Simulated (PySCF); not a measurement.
Finite-field polarisability of C⁻ (carbon, charge -1)

[He] 2s2 2p3, high-spin 4S determinant. Computed with PySCF 2.14 in aug-cc-pCVTZ-DK with one added diffuse shell each of s, p, d, f type (8s7p5d3f, 75 functions), with scalar relativity by spin-free X2C-1e. Frozen: 1s2. Energy changes in a uniform field (μhartree):

```
axis  F (au)        HF       MP2      CCSD   CCSD(T)
   x   0.002   -98.820  -128.806  -138.032  -152.169
   x   0.004  -399.827  -524.331  -564.402  -624.703
```

Question: Derive α along x at CCSD(T) from the two fields.

Answer: With ΔE = −αF²/2 − γF⁴/24, α = −(16 ΔE(F) − ΔE(2F))/(6F²) = 75.42 bohr³.

Question: And the mean polarisability at each level?

Answer: HF 49.22, MP2 64.02, CCSD 68.50, CCSD(T) 75.42 bohr³.
